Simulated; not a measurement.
All-electron atom: Ac I in [Rn] 7s2 7d1 (not the ground configuration). Method: scalar-relativistic Kohn-Sham, PBEsol, spin-polarised, spherical densities, finite nucleus; open shells are filled with parallel spins first (spin-orbit coupling, left out, can overturn this in heavy ions); Fermi nuclear charge, rms radius 5.6697 fm; computed with a radial shooting solver on a logarithmic mesh with Libxc functionals.

Unscreened Slater integrals over Kohn-Sham orbitals (eV). They are taken over the spin-up orbitals.

| integral | value |
|---|---|
| F0(7d,7d) | 2.1910 |
| F2(7d,7d) | 1.2385 |
| F4(7d,7d) | 0.84509 |
| F0(7d,7s) | 2.7147 |
| G2(7d,7s) | 0.099061 |
| F0(7d,6p) | 2.8201 |
| F2(7d,6p) | 0.28129 |
| G1(7d,6p) | 0.16658 |
| G3(7d,6p) | 0.11048 |
| F0(7d,6s) | 2.8378 |
| G2(7d,6s) | 0.094502 |
| F0(7s,7s) | 6.1809 |
| F0(7s,6p) | 7.5114 |
| G1(7s,6p) | 0.77878 |
| F0(7s,6s) | 7.6980 |
| G0(7s,6s) | 0.33834 |
| F0(6p,6p) | 12.518 |
| F2(6p,6p) | 6.8472 |
| F0(6p,6s) | 13.655 |
| G1(6p,6s) | 8.5532 |
| F0(6s,6s) | 15.332 |

Derived for the open shells (J is the average intra-shell exchange parameter used in DFT+U). 7d: Racah B = F2/49 - 5 F4/441 = 0.01569 eV, C = 35 F4/441 = 0.06707 eV, C/B = 4.27, F4/F2 = 0.682, J = (F2 + F4)/14 = 0.1488 eV.

The calculation behind this took 0.35 s (wall time) on one thread (processor not recorded).
